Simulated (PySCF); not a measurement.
- GIAO PBE0/pcSseg-1 shieldings
- geometry from GFN2-xTB
- program: PySCF 2.14.0 with density-fitted response routines
- single conformer, one averaged value for each set of equivalent atoms, isolated molecule, no relativistic terms

Chemical shifts δ = σref − σ; ¹H (σref 31.72), ¹³C (σref 186.93) vs TMS, all at this level. Shifts are as computed. Against solution values, carbons near 30 ppm lie about +3 ppm off and those near 130 ppm about +5 ppm; carbons on Cl a further +6 ppm. Of 1211 compounds with measured shifts, 218 miss one by over three times the rms of a fit or turn the order of signals round; such compounds aren't used in these exercises. Carbons bonded to Cl come out too deshielded.

Question: Order these molecules by the shift of their most deshielded carbon-bound hydrogen, lowest δ first.
A. [SiH3]C/C=C\Cl
B. CC(C)(C)C1CPC1
C. CC(C)C=O
D. CCC(C)=O

Answer: D (2.32 ppm, hydrogen on an sp3 CH2 α to a carbonyl), B (2.74 ppm, hydrogen on an sp3 CH in a ring), A (6.12 ppm, hydrogen on an alkene CH), C (9.61 ppm, hydrogen on an aldehyde carbonyl carbon).

Question: How many ¹³C and ¹H signals does each give (equivalence by symmetry and fast rotation, but not about amide C–N or C=N bonds)? `CC(C)C=O`, `[SiH3]C/C=C\Cl`, `CC(C)(C)C1CPC1`, `CCC(C)=O`

Answer: CC(C)C=O: 3 C, 3 H; [SiH3]C/C=C\Cl: 3 C, 4 H; CC(C)(C)C1CPC1: 4 C, 5 H; CCC(C)=O: 4 C, 3 H.

Timing: 4 timed runs behind this (PBE0/pcSseg-1 NMR shielding; inputs of 12 to 23 atoms) needed 8.6 s to 2.4 min of wall time each, on one thread of Intel Xeon at 2.5 GHz (where recorded). Some hosts were shared, so the times are rough.
